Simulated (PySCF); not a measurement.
PySCF job for SiOF2, SMILES F[Si](=O)F, PBE/def2-TZVPD. The structure is a stationary point at B3LYP-D3(BJ)/def2-TZVP.

```python
import numpy as np
from pyscf import gto, scf, dft, lo
from pyscf.data import radii
from pyscf.prop.polarizability import rks as pol

mol = gto.M(
    atom='''
    Si    0.00000000    0.00000000    0.13068052
    O     0.00000000    0.00000000    1.63530360
    F     0.00000000    1.24363285   -0.82844200
    F     0.00000000   -1.24363285   -0.82844200
    ''',
    basis='def2-TZVPD',
    charge=0,
    spin=0,
    symmetry=True,
    max_memory=1600,
    verbose=4,
)
mf = dft.RKS(mol, xc='pbe').density_fit(auxbasis='def2-universal-jkfit')
mf.grids.level = 3
mf.conv_tol = 1e-10
mf.max_cycle = 100
mf.kernel()
mf.analyze()

# [left out here: the lines that compute and print the populations, bond orders and multipoles]
```

Program output:

```
PySCF version 2.14.0

[INPUT] verbose = 4
[INPUT] num. atoms = 4
[INPUT] num. electrons = 40
[INPUT] charge = 0
[INPUT] spin (= nelec alpha-beta = 2S) = 0
[INPUT] symmetry True subgroup None
[INPUT] Mole.unit = angstrom
[INPUT] Symbol           X                Y                Z      unit          X                Y                Z       unit  Magmom
[INPUT]  1 Si     0.000000000000   0.000000000000   0.130680520000 AA    0.000000000000   0.000000000000   0.246950392616 Bohr   0.0
[INPUT]  2 O      0.000000000000   0.000000000000   1.635303600000 AA    0.000000000000   0.000000000000   3.090275934515 Bohr   0.0
[INPUT]  3 F      0.000000000000   1.243632850000  -0.828442000000 AA    0.000000000000   2.350125486012  -1.565528490087 Bohr   0.0
[INPUT]  4 F      0.000000000000  -1.243632850000  -0.828442000000 AA    0.000000000000  -2.350125486012  -1.565528490087 Bohr   0.0

nuclear repulsion = 169.144336128173
point group symmetry = C2v
symmetry origin: [0.00000000e+00 0.00000000e+00 3.77945222e-09]
symmetry axis x: [1. 0. 0.]
symmetry axis y: [0. 1. 0.]
symmetry axis z: [0. 0. 1.]
num. orbitals of irrep A1 = 64
num. orbitals of irrep A2 = 21
num. orbitals of irrep B1 = 32
num. orbitals of irrep B2 = 46
number of shells = 57
number of NR pGTOs = 234
number of NR cGTOs = 163
basis = def2-TZVPD
ecp = {}


[settings echo left out]
init E= -564.645988672652
HOMO (B2) = -0.431236787176389  LUMO (A1) = -0.128952983485377  gap/eV = 8.22556
cycle= 1 E= -563.951349874969  delta_E= 0.695  |g|= 1.29  |ddm|= 2.07
HOMO (B2) = -0.0920213024432215  LUMO (A1) = -0.0421565532095443  gap/eV = 1.35689
cycle= 2 E= -560.125781410873  delta_E= 3.83  |g|= 3.68  |ddm|= 3.62
HOMO (B2) = -0.309227262586347  LUMO (A1) = -0.1007749559895  gap/eV = 5.67228
cycle= 3 E= -564.059698805843  delta_E= -3.93  |g|= 1.04  |ddm|= 3.23
HOMO (B2) = -0.292820413028565  LUMO (A1) = -0.11175164939349  gap/eV = 4.92713
cycle= 4 E= -564.249901636666  delta_E= -0.19  |g|= 0.256  |ddm|= 0.615
HOMO (B2) = -0.284061488578743  LUMO (A1) = -0.123697137870934  gap/eV = 4.36374
cycle= 5 E= -564.258268169613  delta_E= -0.00837  |g|= 0.0679  |ddm|= 0.175
HOMO (B2) = -0.283051932023092  LUMO (A1) = -0.11857585422878  gap/eV = 4.47562
cycle= 6 E= -564.259276835252  delta_E= -0.00101  |g|= 0.0269  |ddm|= 0.065
HOMO (B2) = -0.286462812980197  LUMO (A1) = -0.120092458330824  gap/eV = 4.52717
cycle= 7 E= -564.259412892669  delta_E= -0.000136  |g|= 0.00889  |ddm|= 0.0129
HOMO (B2) = -0.28684484472619  LUMO (A1) = -0.119965886573368  gap/eV = 4.54101
cycle= 8 E= -564.259426769815  delta_E= -1.39e-05  |g|= 0.00255  |ddm|= 0.00474
HOMO (B2) = -0.287009433724727  LUMO (A1) = -0.119958872463329  gap/eV = 4.54568
cycle= 9 E= -564.259427984221  delta_E= -1.21e-06  |g|= 0.000493  |ddm|= 0.00121
HOMO (B2) = -0.287051495230017  LUMO (A1) = -0.119960114234622  gap/eV = 4.54679
cycle= 10 E= -564.259428032322  delta_E= -4.81e-08  |g|= 1.65e-05  |ddm|= 0.000312
HOMO (B2) = -0.287052114618795  LUMO (A1) = -0.119961342727713  gap/eV = 4.54677
cycle= 11 E= -564.259428032381  delta_E= -5.87e-11  |g|= 2.21e-06  |ddm|= 2.03e-05
HOMO (B2) = -0.287051534603101  LUMO (A1) = -0.119961108938064  gap/eV = 4.54676
Extra cycle  E= -564.25942803238  delta_E= 1.14e-12  |g|= 3.96e-06  |ddm|= 3.19e-06
converged SCF energy = -564.25942803238
**** SCF Summaries ****
Total Energy =                        -564.259428032379674
Nuclear Repulsion Energy =             169.144336128173137
One-electron Energy =                -1119.849310619687458
Two-electron Energy =                  386.445546459134675
Two-electron Coulomb Energy =          436.573558533318817
DFT Exchange-Correlation Energy =      -50.128012074184156
HOMO-LUMO gap [eV] =                     4.546762073017447
Wave-function symmetry = A1
occupancy for each irrep:     A1   A2   B1   B2
                              10    1    3    6
**** MO energy ****
MO #1 (A1 #1), energy= -65.5097050387781 occ= 2
MO #2 (B2 #1), energy= -24.3166402752001 occ= 2
MO #3 (A1 #2), energy= -24.3166292031053 occ= 2
MO #4 (A1 #3), energy= -18.748749951627 occ= 2
MO #5 (A1 #4), energy= -5.15240854313687 occ= 2
MO #6 (B1 #1), energy= -3.56729719439672 occ= 2
MO #7 (B2 #2), energy= -3.56186556468833 occ= 2
MO #8 (A1 #5), energy= -3.55831855363967 occ= 2
MO #9 (A1 #6), energy= -1.16408882733988 occ= 2
MO #10 (B2 #3), energy= -1.14329541780141 occ= 2
MO #11 (A1 #7), energy= -0.874573085417289 occ= 2
MO #12 (A1 #8), energy= -0.544445672978156 occ= 2
MO #13 (B2 #4), energy= -0.491743656787818 occ= 2
MO #14 (B1 #2), energy= -0.460436414305052 occ= 2
MO #15 (A1 #9), energy= -0.454666134872987 occ= 2
MO #16 (A2 #1), energy= -0.431796106646145 occ= 2
MO #17 (B2 #5), energy= -0.415052763643416 occ= 2
MO #18 (A1 #10), energy= -0.34994918749355 occ= 2
MO #19 (B1 #3), energy= -0.303849833440392 occ= 2
MO #20 (B2 #6), energy= -0.287051534603101 occ= 2
MO #21 (A1 #11), energy= -0.119961108938064 occ= 0
MO #22 (B1 #4), energy= -0.0658784830964709 occ= 0
[...]
MO #140 (B2 #40), energy= 6.70194855502166 occ= 0
MO #141 (A1 #55), energy= 6.7136216696274 occ= 0
MO #142 (B1 #29), energy= 6.7746242831693 occ= 0
MO #143 (B1 #30), energy= 6.7817657098857 occ= 0
MO #144 (A2 #19), energy= 6.78548813592368 occ= 0
MO #145 (A1 #56), energy= 6.80140731237982 occ= 0
MO #146 (A1 #57), energy= 6.87756266277353 occ= 0
MO #147 (B2 #41), energy= 6.92791203317918 occ= 0
MO #148 (B2 #42), energy= 7.11381044999999 occ= 0
MO #149 (A1 #58), energy= 7.13274180255462 occ= 0
MO #150 (A2 #20), energy= 8.23267656317673 occ= 0
MO #151 (B2 #43), energy= 8.24267756159289 occ= 0
MO #152 (A1 #59), energy= 8.26955981275206 occ= 0
MO #153 (B1 #31), energy= 8.27414671035177 occ= 0
MO #154 (B1 #32), energy= 8.3530345321376 occ= 0
MO #155 (A2 #21), energy= 8.39707492049096 occ= 0
MO #156 (A1 #60), energy= 8.49558757322137 occ= 0
MO #157 (B2 #44), energy= 8.61005380819918 occ= 0
MO #158 (A1 #61), energy= 8.62358669185453 occ= 0
MO #159 (B2 #45), energy= 8.72779543802308 occ= 0
MO #160 (A1 #62), energy= 11.8087243835743 occ= 0
MO #161 (A1 #63), energy= 43.2444769338101 occ= 0
MO #162 (A1 #64), energy= 56.6485961682905 occ= 0
MO #163 (B2 #46), energy= 56.8469887896909 occ= 0
 ** Mulliken pop on meta-lowdin orthogonal AOs  **
 ** Mulliken pop  **
pop of  0 Si 1s           1.99998
pop of  0 Si 2s           1.99951
pop of  0 Si 3s           0.66297
pop of  0 Si 4s           0.00972
pop of  0 Si 5s           0.00188
pop of  0 Si 6s           0.00049
pop of  0 Si 2px          1.99976
pop of  0 Si 2py          1.99979
pop of  0 Si 2pz          1.99979
pop of  0 Si 3px          0.54030
pop of  0 Si 3py          0.51004
pop of  0 Si 3pz          0.49481
pop of  0 Si 4px          0.00801
pop of  0 Si 4py          0.01068
pop of  0 Si 4pz          0.01535
pop of  0 Si 5px          0.00017
pop of  0 Si 5py          0.00387
pop of  0 Si 5pz          0.00494
pop of  0 Si 6px          0.00003
pop of  0 Si 6py          0.00029
pop of  0 Si 6pz          0.00054
pop of  0 Si 3dxy         0.01125
pop of  0 Si 3dyz         0.01735
pop of  0 Si 3dz^2        0.00673
pop of  0 Si 3dxz         0.02373
pop of  0 Si 3dx2-y2      0.00527
pop of  0 Si 4dxy         0.00213
pop of  0 Si 4dyz         0.00580
pop of  0 Si 4dz^2        0.00384
pop of  0 Si 4dxz         0.00297
pop of  0 Si 4dx2-y2      0.00165
pop of  0 Si 5dxy         0.00020
pop of  0 Si 5dyz         0.00506
pop of  0 Si 5dz^2        0.00164
pop of  0 Si 5dxz         0.00097
pop of  0 Si 5dx2-y2      0.00076
pop of  0 Si 4f-3         0.00057
pop of  0 Si 4f-2         0.00100
pop of  0 Si 4f-1         0.00327
pop of  0 Si 4f+0         0.00167
pop of  0 Si 4f+1         0.00076
pop of  0 Si 4f+2         0.00047
pop of  0 Si 4f+3         0.00060
pop of  1 O 1s            1.99993
pop of  1 O 2s            1.76190
pop of  1 O 3s            0.00469
pop of  1 O 4s            0.00136
pop of  1 O 5s            0.00046
pop of  1 O 6s            0.00023
pop of  1 O 2px           1.60572
pop of  1 O 2py           1.74097
pop of  1 O 2pz           1.59054
pop of  1 O 3px           0.00268
pop of  1 O 3py           0.00280
pop of  1 O 3pz           0.00094
pop of  1 O 4px           0.00078
pop of  1 O 4py           0.00089
pop of  1 O 4pz           0.00095
pop of  1 O 5px           0.00093
pop of  1 O 5py           0.00086
pop of  1 O 5pz           0.00093
pop of  1 O 3dxy          0.00008
pop of  1 O 3dyz          0.00528
pop of  1 O 3dz^2         0.00916
pop of  1 O 3dxz          0.00584
pop of  1 O 3dx2-y2       0.00005
pop of  1 O 4dxy          0.00016
pop of  1 O 4dyz          0.00077
pop of  1 O 4dz^2         0.00167
pop of  1 O 4dxz          0.00098
pop of  1 O 4dx2-y2       0.00008
pop of  1 O 5dxy          0.00019
pop of  1 O 5dyz          0.00046
pop of  1 O 5dz^2         0.00038
pop of  1 O 5dxz          0.00019
pop of  1 O 5dx2-y2       0.00009
pop of  1 O 4f-3          0.00000
pop of  1 O 4f-2          0.00000
pop of  1 O 4f-1          0.00030
pop of  1 O 4f+0          0.00048
pop of  1 O 4f+1          0.00030
pop of  1 O 4f+2          0.00000
pop of  1 O 4f+3          0.00000
pop of  2 F 1s            1.99995
pop of  2 F 2s            1.83915
pop of  2 F 3s            0.00361
pop of  2 F 4s            0.00089
pop of  2 F 5s            0.00069
pop of  2 F 6s            0.00031
pop of  2 F 2px           1.88498
pop of  2 F 2py           1.82498
pop of  2 F 2pz           1.86365
pop of  2 F 3px           0.00309
pop of  2 F 3py           0.00085
pop of  2 F 3pz           0.00128
pop of  2 F 4px           0.00083
pop of  2 F 4py           0.00143
pop of  2 F 4pz           0.00123
pop of  2 F 5px           0.00104
pop of  2 F 5py           0.00063
pop of  2 F 5pz           0.00087
pop of  2 F 3dxy          0.00213
pop of  2 F 3dyz          0.00447
pop of  2 F 3dz^2         0.00190
pop of  2 F 3dxz          0.00110
pop of  2 F 3dx2-y2       0.00233
pop of  2 F 4dxy          0.00094
pop of  2 F 4dyz          0.00139
pop of  2 F 4dz^2         0.00069
pop of  2 F 4dxz          0.00041
pop of  2 F 4dx2-y2       0.00082
pop of  2 F 5dxy          0.00033
pop of  2 F 5dyz          0.00041
pop of  2 F 5dz^2         0.00032
pop of  2 F 5dxz          0.00020
pop of  2 F 5dx2-y2       0.00040
pop of  2 F 4f-3          0.00004
pop of  2 F 4f-2          0.00006
pop of  2 F 4f-1          0.00010
pop of  2 F 4f+0          0.00005
pop of  2 F 4f+1          0.00000
pop of  2 F 4f+2          0.00012
pop of  2 F 4f+3          0.00003
pop of  3 F 1s            1.99995
pop of  3 F 2s            1.83915
pop of  3 F 3s            0.00361
pop of  3 F 4s            0.00089
pop of  3 F 5s            0.00069
pop of  3 F 6s            0.00031
pop of  3 F 2px           1.88498
pop of  3 F 2py           1.82498
pop of  3 F 2pz           1.86365
pop of  3 F 3px           0.00309
pop of  3 F 3py           0.00085
pop of  3 F 3pz           0.00128
pop of  3 F 4px           0.00083
pop of  3 F 4py           0.00143
pop of  3 F 4pz           0.00123
pop of  3 F 5px           0.00104
pop of  3 F 5py           0.00063
pop of  3 F 5pz           0.00087
pop of  3 F 3dxy          0.00213
pop of  3 F 3dyz          0.00447
pop of  3 F 3dz^2         0.00190
pop of  3 F 3dxz          0.00110
pop of  3 F 3dx2-y2       0.00233
pop of  3 F 4dxy          0.00094
pop of  3 F 4dyz          0.00139
pop of  3 F 4dz^2         0.00069
pop of  3 F 4dxz          0.00041
pop of  3 F 4dx2-y2       0.00082
pop of  3 F 5dxy          0.00033
pop of  3 F 5dyz          0.00041
pop of  3 F 5dz^2         0.00032
pop of  3 F 5dxz          0.00020
pop of  3 F 5dx2-y2       0.00040
pop of  3 F 4f-3          0.00004
pop of  3 F 4f-2          0.00006
pop of  3 F 4f-1          0.00010
pop of  3 F 4f+0          0.00005
pop of  3 F 4f+1          0.00000
pop of  3 F 4f+2          0.00012
pop of  3 F 4f+3          0.00003
 [note: PySCF takes these on meta-Lowdin orbitals]
 ** Mulliken atomic charges  **
charge of    0Si =      1.63940
charge of    1O =     -0.74402
charge of    2F =     -0.44769
charge of    3F =     -0.44769
Dipole moment(X, Y, Z, Debye):  0.00000,  0.00000, -2.22446
Mulliken charges [ 0.7394 -0.4332 -0.1531 -0.1531] spin [0. 0. 0. 0.]
lowdin charges [ 0.3279 -0.2347 -0.0466 -0.0466] spin [0. 0. 0. 0.]
meta_lowdin charges [ 1.6394 -0.744  -0.4477 -0.4477] spin [0. 0. 0. 0.]
IAO charges [ 1.7361 -0.786  -0.475  -0.475 ] spin [0. 0. 0. 0.]
bond order Si1-O2: Mayer 2.135, Wiberg (Lowdin) 2.589
bond order Si1-F3: Mayer 1.134, Wiberg (Lowdin) 1.846
bond order O2-F3: Mayer -0.005, Wiberg (Lowdin) 0.290
bond order Si1-F4: Mayer 1.134, Wiberg (Lowdin) 1.846
bond order O2-F4: Mayer -0.005, Wiberg (Lowdin) 0.290
bond order F3-F4: Mayer 0.001, Wiberg (Lowdin) 0.267
dipole / D [ 0.     -0.     -2.2245] traceless quadrupole (Buckingham) / D A [[ 7.2641  0.      0.    ]
 [ 0.      0.2298 -0.    ]
 [ 0.     -0.     -7.4939]]
ESP charges [ 1.1096 -0.6151 -0.2473 -0.2473]
Isotropic polarizability 28.5124668577
Polarizability anisotropy 6.85791484392
```

The calculation finished and met its thresholds.

Cost: very roughly 14 core-seconds.
